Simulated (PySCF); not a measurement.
Isomers of C5H10OSi, one GFN2-xTB conformer each. Single-point energies are computed at PBE0/pcSseg-1 (PySCF, gas phase, no added dispersion term), electronic only.

Problem. Rank them by PBE0/pcSseg-1 energy, lowest first (kJ/mol).
A. `[O:1]=[CH:2][SiH2:3][CH:4]1[CH2:5][CH2:6][CH2:7]1` with O1–C2–Si3–C4 111°, C2–Si3–C4–C5 -73°, Si3–C4–C5–C6 -104°, C4–C5–C6–C7 -12°, C5–C6–C7–C4 12°, Si3–C4–C7–C6 105°
B. `C[C@@H]1OC=C[Si@H]1C`
C. `[SiH3:1][O:2][CH2:3][C@:4]12[CH2:5][C@H:6]1[CH2:7]2` with Si1–O2–C3–C4 -179°, O2–C3–C4–C5 -91°
D. `[CH2:1]=[CH:2][C@H:3]1[CH2:4][Si@@H:5]([OH:6])[CH2:7]1` with C1–C2–C3–C4 124°, C4–Si5–O6–H 46°, C2–C3–C4–Si5 132°, C3–C4–Si5–O6 -126°, C4–Si5–C7–C3 9°, C2–C3–C7–Si5 -132°
E. `[CH3:1][C:2]1=[CH:3][CH2:4][Si@:5]1([CH3:6])[OH:7]` with C4–Si5–O7–H -43°
F. `[CH3:1]/[CH:2]=[CH:3]\[CH:4]=[CH:5]/[O:6][SiH3:7]` with C2–C3–C4–C5 180°, C4–C5–O6–Si7 180°
G. `[CH3:1][C@@:2]12[CH2:3][C@@H:4]1[C@H:5]2[O:6][SiH3:7]` with C4–C5–O6–Si7 1°

Solution. E (0.0), D (70.6), B (100.7), F (137.1), A (221.6), G (233.5), C (247.0).

As drawn, the lowest has a four-membered ring, an O–H bond and an Si–C bond, which the highest lacks; the highest has a three-membered ring and a quaternary carbon, which the lowest lacks. GFN2-xTB itself gives, in the same order: 77.3, 48.9, 119.1, 0.0, 188.9, 49.4, 75.2. GFN2-xTB puts C/C=C\C=C/O[SiH3] lowest instead; measured from each level's own lowest isomer, the values differ by up to 184.1 kJ/mol (C[C@@]12C[C@@H]1[C@H]2O[SiH3]: 49.4 against 233.5).

Problem. Which frontier levels, dipoles and rotational constants go with these structures?

Solution. 
| SMILES | HOMO (eV, PBE0/pcSseg-1) | LUMO (eV) | dipole (D) | A, B, C (MHz) |
| --- | --- | --- | --- | --- |
| CC1=CC[Si@]1(C)O | -7.05 | 0.23 | 0.75 | 2837, 1700, 1515 |
| C=C[C@H]1C[Si@@H](O)C1 | -7.24 | 0.35 | 1.15 | 6005, 1098, 1076 |
| C[C@@H]1OC=C[Si@H]1C | -6.52 | 0.40 | 0.97 | 2947, 2006, 1420 |
| C/C=C\C=C/O[SiH3] | -5.94 | -0.36 | 1.04 | 10039, 724.3, 683.6 |
| O=C[SiH2]C1CCC1 | -6.76 | -1.34 | 2.89 | 4668, 1185, 1054 |
| C[C@@]12C[C@@H]1[C@H]2O[SiH3] | -6.97 | 0.52 | 1.39 | 4263, 1475, 1293 |
| [SiH3]OC[C@]12C[C@H]1C2 | -7.22 | 0.45 | 1.55 | 7034, 960.9, 926.2 |

Run times: 7 timed runs behind this (PBE0/pcSseg-1 NMR shielding; inputs of 17 atoms) took 19 to 89 s of wall time each (median 25 s), on one thread of various AMD EPYC, Arm Neoverse and Intel Xeon processors (where recorded). Some hosts were shared with other jobs.
